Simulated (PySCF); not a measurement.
**Substituent chemical shifts**

Parent skeleton `[CH:1]1=[CH:2][c:3]2[cH:4][cH:5][cH:6][cH:7][c:8]2[SiH2:9]1`; one hydrogen on atom 4 is replaced by X. Hydrogens on one atom are averaged.

In vacuum, non-relativistic Hamiltonian, single conformer, equivalent nuclei averaged. GFN2-xTB structure; shieldings: GIAO PBE0/pcSseg-1; PySCF 2.14.0 with density-fitted response routines.

Scale: TMS for 13C and 29Si (reference shieldings calculated alike).

Parent (X = H): C1 133.5, C2 160.5, C3 155.7, C4 130.1, C5 135.7, C6 132.4, C7 140.1, C8 139.7, Si9 -43.9 ppm. Effects are Δδ = δ(X) − δ(H), positive for deshielding.

Q: Order these by the shift of C5, most shielded first.
A. X = CHO
B. X = ethynyl
C. X = NH2
D. X = F

A: C (-15.0 ppm), D (-12.3 ppm), A (+0.3 ppm), B (+5.8 ppm).

Q: Order these by the shift of Si9, most shielded first.
A. X = CHO
B. X = NH2
C. X = Cl
D. X = F

A: A (-2.3 ppm), B (-0.4 ppm), D (+1.5 ppm), C (+3.8 ppm).

Run times: 7 timed runs behind this (PBE0/pcSseg-1 NMR shielding; inputs of 17 to 19 atoms) took 31 to 71 s of wall time each (median 50 s), on one thread of Arm Neoverse V1 (where recorded). Some hosts were shared, so the times are rough.
